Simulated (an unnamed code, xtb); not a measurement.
One start, two levels: C3H9Ga (intended: SMILES CC[CH2][GaH2]), torsions set: C1-C2-C3-Ga4 = -60 deg, H5-C1-C2-C3 = -120 deg, C2-C3-Ga4-H12 = 0 deg.

```xyz
13

C     -1.0776    -0.8937    -0.1547
C      0.4281    -0.8832    -0.2138
C      1.0458     0.2193     0.5805
Ga     0.3788     1.9673    -0.1491
H     -1.3499    -1.8861     0.2835
H     -1.5072    -0.0721     0.4327
H     -1.5193    -0.9376    -1.1883
H      0.7221    -0.7584    -1.2704
H      0.7719    -1.8375     0.2276
H      0.9320     0.1497     1.6603
H      2.1352     0.2152     0.3320
H     -0.6778     1.7356    -1.4355
H     -0.2820     2.9815     0.8953
```
Charge 0, spin multiplicity 1.

With GFN2-xTB as run in xtb the first stationary point (minimum) lies 0.76 eV below the start; the intended bonds are there; point group C1.

Task: What does PBE0/def2-TZVP, restricted (unnamed code) give from the same start?

Result: The same connectivity: the first stationary point (minimum) lies 1.06 eV below the start; the intended bonds are there; point group C1.
Bond lengths (Å): C1–C2 1.519, C1–H5 1.094, C1–H6 1.096, C1–H7 1.092, C2–C3 1.525, C2–H8 1.096, C2–H9 1.097, C3–Ga4 1.977, C3–H10 1.096, C3–H11 1.099, Ga4–H12 1.577, Ga4–H13 1.575; angles (°): C2–C1–H5 111.0, C2–C1–H6 111.2, C2–C1–H7 111.8, H5–C1–H6 107.6, H5–C1–H7 107.7, H6–C1–H7 107.3, C1–C2–C3 112.7, C1–C2–H8 109.2, C1–C2–H9 108.9, C3–C2–H8 109.9, C3–C2–H9 110.0, H8–C2–H9 105.9, C2–C3–Ga4 115.7, C2–C3–H10 110.7 (the first ones only).  Bonds are judged by distance (1.2 times the sum of covalent radii, 1.32 for bridging hydrogen, 1.5 where pieces are held stiffly; atoms across a flat four-ring of two O, N, S or halogen bridges, and doubly bridged s-block atoms, are not joined).
